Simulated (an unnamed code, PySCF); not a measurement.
Lewis adduct: BFH2 (SMILES BF) (first 4 atoms) with NH3 (SMILES N); geometry from B3LYP-D3(BJ)/def2-TZVP, rigid monomers moved along the line of their centres of mass till B1···N5 is 2.31 Å.
(charge 0, multiplicity 1):
```xyz
8

B     -0.1265    -0.3731     1.4373
F      0.9369     0.3792     0.9221
H     -1.2210     0.0935     1.2095
H     -0.0257    -1.5662     1.2531
N     -0.0737    -0.2741     3.7469
H     -0.1239     0.7093     4.0010
H      0.8335    -0.6297     4.0378
H     -0.7980    -0.7781     4.2505
```

Monomers are frozen at their geometry in the pair; levels with a basis set take the counterpoise correction. Rows marked so take none.

Rows in 3-21G, STO-3G carry no dispersion term and start afresh at each structure.

Run with the unnamed code (Gaussian basis) for Hartree–Fock, density functionals and correlated methods; PySCF for 3-21G rows, STO-3G rows. Each number belongs to the level named beside it.

### Question
One of these levels gives -1388.1 meV for the interaction energy. Which one is it?
(A) B3LYP/3-21G (no counterpoise)
(B) wB97X-V/def2-TZVPPD
(C) HF/STO-3G (no counterpoise)

### Answer
A, B3LYP/3-21G (no counterpoise). The others give -1026.5 (HF/STO-3G (no counterpoise)), -871.7 (wB97X-V/def2-TZVPPD)

The unnamed code is a program for electronic structure.
